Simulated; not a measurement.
Reactions of C$_{3}$H$_{5}$FS, SMILES `C=C(F)CS`.

Program: an electronic-structure code. Geometries: PBE0-D4/def2-TZVP. ΔE: electronic, gas phase. CCSD(T)/CBS adds triple-zeta CCSD(T) − MP2 to the extrapolated MP2 energy (def2 sets, frozen cores). This one scheme is used for every species. Functionals use def2-TZVPP. def2 core potentials past Kr. For Se, Sn outer-core shells are correlated without core-valence functions, which leaves a few kJ/mol of doubt a bond. Scalar relativity is left out up to krypton. Each species was taken in one conformer, which may not be the lowest.

| reaction | MP2/CBS(def2) (kcal/mol) | ωB97X-V (kcal/mol) | CCSD(T)/CBS(def2) (kcal/mol) |
| --- | --- | --- | --- |
| `C=C(F)CS` + `OB[SiH3]` → `[SiH3]BOCS` + `C=CF` | 15.7 | 13.3 | 14.1 |
| `C=C(F)CS` + `CCN` → `CCNCS` + `C=CF` | 10.0 | 9.2 | 9.5 |
| `C=C(F)CS` + H₂Se → `C=C(F)[SeH]` + CH₃SH | 5.6 | 6.2 | 6.2 |
| `C=C(F)CS` + `[NH2][SnH3]` → `C=C(F)[NH][SnH3]` + CH₃SH | -1.9 | -3.6 | -1.5 |

Largest T1 diagnostic: 0.014, for `OB[SiH3]`.

Wall-clock times of runs on species here: PBE0-D4/def2-TZVP vibrational analysis (8 runs), 4.5 s to 2.2 min each. They ran on 2 to 4 threads of various AMD EPYC, Arm Neoverse and Intel Xeon processors (where recorded). Some shared hosts; development build.
